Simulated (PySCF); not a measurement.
Distorted geometries of [Pb(CCH)2]2+

[Pb(CCH)2]2+ (singlet). PySCF 2.14.0, RKS B3LYP, Pb def2-SVP with ECP60, C def2-SVP, H def2-SVP; non-relativistic Hamiltonian with scalar-relativistic core potentials where named; density fitting; no spin-orbit coupling. Relaxed geometry:

```xyz
7

Pb    0.0000    0.0000    0.9311
C     1.9914    0.0000    0.9319
C     3.2156    0.0000    0.9363
H     4.3081    0.0000    0.9407
C    -1.9914    0.0000    0.9319
C    -3.2156    0.0000    0.9363
H    -4.3081    0.0000    0.9407
```

**Question.** Order these distorted geometries by energy above the relaxed one, lowest first.
A.
```xyz
7

Pb    0.0361   -0.0124    0.9231
C     1.9722   -0.0204    0.9148
C     3.2471    0.0018    0.9673
H     4.2899    0.0194    0.9170
C    -2.0201    0.0360    0.9402
C    -3.1810   -0.0333    0.9286
H    -4.3441    0.0089    0.9578
```
B.
```xyz
7

Pb   -0.0426    0.0357    1.0419
C     2.0309    0.0328    0.9150
C     3.2612   -0.0914    0.9308
H     4.3934    0.0268    0.8594
C    -2.0652    0.0706    0.8644
C    -3.2350   -0.0887    0.9139
H    -4.3427    0.0143    1.0233
```
C.
```xyz
7

Pb    0.0019    0.0071    0.9474
C     2.0119    0.0047    0.8956
C     3.2132   -0.0269    0.9460
H     4.3278    0.0009    0.9422
C    -1.9725   -0.0066    0.9685
C    -3.2932    0.0132    0.8872
H    -4.2891    0.0076    0.9619
```

**Answer.** B (0.37 eV), A (0.57 eV), C (0.67 eV).

**Question.** Which forces (eV/Å) act in the one that lies 0.57 eV up?

**Answer.** 
```
Pb  -2.86  0.08  0.06
C    5.91  0.07  0.28
C   -6.47 -0.12 -0.38
H    2.11  0.03  0.07
C    8.51  0.17 -0.02
C   -9.41  0.01  0.11
H    2.22 -0.24 -0.12
```
Forces carry noise of the integration grid, about 0.01 to 0.03 eV/Å.

Run times: 4 timed runs behind this (inputs of 7 atoms) needed 3.8 to 58 s of wall time each, on 2 threads of Arm Neoverse N1. The hosts were shared with other jobs, which can slow a run.
